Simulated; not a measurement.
Results of a calculation; reference values are marked as such.
Q: Ionisation of the protactinium ion Pa21+, [Xe] 4f14 5d2, to Pa22+, [Xe] 4f14 5d1, under several functionals. Dirac Kohn-Sham, spin-unpolarised, spherical densities, point nucleus; open shells fill j = l - 1/2 first; a radial shooting solver on a logarithmic mesh with Libxc functionals. Known Delta-SCF values: exchange-only B88 516.76 eV; B86b exchange with PBE correlation 518.36 eV; SOGGA 518.28 eV. What does RPBE give, and what is its highest occupied eigenvalue?

A: 518.25 eV by Delta-SCF; the 5d3/2 eigenvalue is -503.78 eV. NIST: 518 eV (theoretical).

Beside tabulated values, note that spin-unpolarised runs miss the spin-polarisation part of the exchange energy of open shells.

Cost: 18 timed runs behind this needed 0.18 s of wall time each, on one thread (processor not recorded).
